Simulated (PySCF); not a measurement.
Constitutional and geometric isomers with formula C2H4BN. Isolated molecules, 0 K electronic values unless said otherwise. One relaxed conformer stands for each flexible species; it need not be the lowest. Strings in code marks are SMILES.

All values below come from CAM-B3LYP-D3(BJ)/def2-TZVP (PySCF 2.14.0). All candidates: neutral, multiplicity 1. Excitations are Tamm–Dancoff values on a coarser integration grid. The basis has no diffuse functions, so Rydberg states are missing or too high.

- S1 excitation (TDA) = 6.64 eV
- HOMO–LUMO gap = 10.04 eV
- brightest of the four lowest singlets (TDA) = 7.24 eV

### Question
Say which member has these values.
A. `[H]/N=C\B=C`
B. `C=CB=N`
C. `B=NC=C`
D. `NC1=CB1`

### Answer
D, `NC1=CB1`. The others give `B=NC=C`: 5.96 eV, 8.62 eV, 5.99 eV; `C=CB=N`: 6.15 eV, 9.20 eV, 6.46 eV; `[H]/N=C\B=C`: 3.36 eV, 7.77 eV, 5.74 eV
